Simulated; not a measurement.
The numbers below are computed, except where a source is named.
All-electron atom: Ba2+ in [Xe]. Level of theory: non-relativistic Kohn-Sham, exchange-only PBE, spin-polarised, spherical densities, point nucleus; relativity is left out, which matters for an element this heavy (a radial shooting solver on a logarithmic mesh with Libxc functionals).

Radial electron density D(r) = 4 pi r^2 rho(r):

r (bohr),D(r) (e/bohr)
0.0008986,1.141
0.001038,1.498
0.001189,1.933
0.001373,2.525
0.001573,3.241
0.001817,4.206
0.002081,5.360
0.002404,6.896
0.002754,8.703
0.00318,11.07
0.003644,13.79
0.004208,17.27
0.004821,21.17
0.005568,25.98
0.00643,31.47
0.007367,37.22
0.008508,43.74
0.009748,50.07
0.01126,56.57
0.0129,62.10
0.0149,66.79
0.01707,69.68
0.01971,70.81
0.02258,70.05
0.02608,67.77
0.02988,65.09
0.0345,63.04
0.03985,63.28
0.04565,66.55
0.05272,73.26
0.0604,81.40
0.06976,89.38
0.07992,93.56
0.0923,92.41
0.1057,86.31
0.1221,77.54
0.1399,71.30
0.1616,70.32
0.1866,74.81
0.2138,79.67
0.2469,79.11
0.2829,69.94
0.3267,53.49
0.3743,38.20
0.4323,28.98
0.4952,28.28
0.5719,31.66
0.6553,32.98
0.7567,29.29
0.867,22.34
1.001,14.91
1.156,10.01
1.325,7.880
1.53,6.965
1.753,6.118
2.024,4.727
2.319,3.178
2.679,1.751
3.069,0.8394
3.544,0.3177
4.06,0.1032
4.689,0.02423
5.372,0.004669
6.205,0.0005855

D(r) has 4 maxima, at r = 0.0199, 0.0839, 0.228, 0.640 bohr, and minima at 0.0368, 0.154, 0.468 bohr, inside which lie 2.00, 11.40, 28.98 electrons.

The run behind this needed 0.31 s on one thread (processor not recorded).
